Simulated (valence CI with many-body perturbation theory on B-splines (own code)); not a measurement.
**Sg⁹⁹⁺: key properties**

Calculated by relativistic CI+MBPT: five valence electrons over a frozen Dirac-Fock core [He], a basis of 11 s, 11 p, 10 d, 8 f, 5 g, 2 h functions for each j, with the one-electron correlation potential Σ1 (screened to all orders), the two-electron term Σ2, the three-electron term Σ3, Breit, model QED; selected single and double excitations, second order for the rest, scaled by the run's own slope (own B-spline code, finite nucleus).

No measured spectrum was set against this ion. As an estimate, large intervals hold to a few tenths of a per cent, small ones and those within an open d or f shell to about a per cent. Among the levels kept, up to 5700 cm⁻¹ of a level comes from second order outside the variational space, and about a tenth of that is noise between levels of different J, which matters for small intervals.

Levels are named by their leading jj configuration (3d3/2^4 stands for four electrons in 3d with j = 3/2), which in mixed levels can hold well under half, so a name can repeat and another be missing.

Rates and lifetimes use the calculated energies. Strong lines usually hold to 10 to 20 %, long lifetimes can be off by a factor of two.

(1) What is the ground level?

(2) Name the longest-lived excited levels whose lifetime is computed, and their main decay.

(3) Among levels below 266060 × 10³ cm⁻¹, which E1 lines absorb most strongly from the ground level?

(4) Where does the other parity begin?

(5) How well does LS coupling describe the low levels?

(6) What is the ionisation energy?

Results:

(1) (2s^2 2p1/2^2 2p3/2) J=3/2, composition 50 % 2s²2p³ ²P° + 28 % 2s²2p³ ²D° + 23 % 2s²2p³ ⁴S°, g = 1.261.

(2) (2s^2 2p1/2 2p3/2^2) J=5/2 at 66240 × 10³ cm⁻¹ lives 1.15 ps, mostly by M1 to (2s^2 2p1/2^2 2p3/2) J=3/2.

(3) to (2s^2 2p1/2^2 3d5/2) J=5/2 at 0.06000 nm, f = 0.531; to (2s^2 2p1/2 2p3/2 3d3/2) J=5/2 at 0.04361 nm, f = 0.408; to (2s 2p1/2^2 2p3/2^2) J=3/2 at 0.1378 nm, f = 0.272.

(4) At (2s 2p1/2^2 2p3/2^2) J=5/2, 71082 × 10³ cm⁻¹.

(5) Among the lowest 20 levels the leading LS term, summed over configurations, holds 63 % on average. For single configurations the figures are 63 % in LS and 100 % in jj coupling. Terms mix most in the J = 3/2 level at 161380 × 10³ cm⁻¹, where the leading one holds 36 %.

(6) 36063 eV; NIST lists 36100 ± 500 eV (theoretical).

A run of the calculation behind this took 95 s of wall time on one thread of Arm Neoverse V1. The host was shared with other jobs, which can slow a run.
